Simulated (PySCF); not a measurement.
Structure with atom numbers: `[CH3:1][C:2]#[C:3][SiH2:4][PH2:5]` (H(Xn): hydrogen on atom n).

Geometry: PBE0-D3(BJ)/def2-SVP; GIAO absolute shieldings from PySCF 2.14.0 with density-fitted response routines, gas phase, non-relativistic, averaged over equivalent atoms.

At PBE0/STO-3G (40 basis functions, 5.4 s wall time on 1 thread of an Arm Neoverse N1, shared host):
```tsv
atoms	σ (ppm)
C2	150.4
C3	167.2
C1	219.8
Si4	572.7
P5	734.8
H(Si4)	30.61
H(C1)	31.33
H(P5)	32.36
```

**Question.** Predict the values at PBE0/pcSseg-2 on the same geometry.

**Answer.** 
```tsv
atoms	σ at PBE0/pcSseg-2	change
C2	64.7	-85.7
C3	100.0	-67.2
C1	178.3	-41.5
Si4	415.3	-157.4
P5	571.4	-163.4
H(Si4)	26.71	-3.90
H(C1)	29.28	-2.05
H(P5)	29.40	-2.96
```

The largest change is at P5 (phosphorus bonded to Si, 2 H). Cost: 292 basis functions, 69 s wall time on 1 thread of an Arm Neoverse N1, shared host. The order of the carbon signals is the same at both levels.
